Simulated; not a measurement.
Reactions of CH7BSSi2, SMILES `[SiH3][SiH2]BC=S`.

Calculated with an electronic-structure code (gas phase, PBE0-D4/def2-TZVP geometries, no zero-point term in ΔE). CCSD(T)/CBS adds triple-zeta CCSD(T) − MP2 to the extrapolated MP2 energy (def2 sets, frozen cores). This one scheme is used for every species, atoms too. No spin–orbit coupling; open shells (•) take unrestricted orbitals. Spin–orbit coupling would lower the free atoms: a little for B, C, S, Si. Elements past krypton have def2 core potentials. For I outer-core shells are correlated without core-valence functions, so the limit isn't a true one: a few kJ/mol of doubt a bond, and 10 to 20 or more in all where bonds break to atoms. Each species was taken in one conformer, which may not be the lowest. Close contacts that the SMILES don't draw, and that count in the energies: S···B 2.18 Å in `[SiH3][SiH2]BC=S`; S···B 2.17 Å in `BC=S`.

(1) Order these by ΔE at CCSD(T)/CBS, lowest first. (Best estimate.)
A. `[SiH3][SiH2]BC=S` + CH₃OH → `COC=S` + `B[SiH2][SiH3]`
B. `[SiH3][SiH2]BC=S` + `CSS` → `CSS[SiH2][SiH3]` + `BC=S`
C. `[SiH3][SiH2]BC=S` + H–F → `FB[SiH2][SiH3]` + `C=S`
D. `[SiH3][SiH2]BC=S` + CH₃NH₂ → `CNBC=S` + disilane
E. `[SiH3][SiH2]BC=S` + H₂ → `BC=S` + disilane
F. `[SiH3][SiH2]BC=S` + H₂O → `OBC=S` + disilane
G. `[SiH3][SiH2]BC=S` → B• + C• + 7 H• + S• + 2 Si•
H. `[SiH3][SiH2]BC=S` + `OI` → `[SiH3][SiH2]I` + `OBC=S`

Largest T1 diagnostic: 0.021, for `BC=S`.

Answers

(1) H (-3.78 eV), D (-1.44 eV), F (-1.30 eV), C (-0.90 eV), B (-0.61 eV), E (-0.17 eV), A (+0.55 eV), G (+40.00 eV).

Wall-clock times of runs on species here (2 to 13 atoms): PBE0-D4/def2-TZVP relaxation (18 runs), 0.15 s to 2.7 min each; PBE0-D4/def2-TZVP vibrational analysis (15 runs), 0.15 s to 2.8 min each. They ran on 2 to 4 threads of various Arm Neoverse and Intel Xeon processors (where recorded). Some hosts were shared, so the times are rough. The program was a development build.
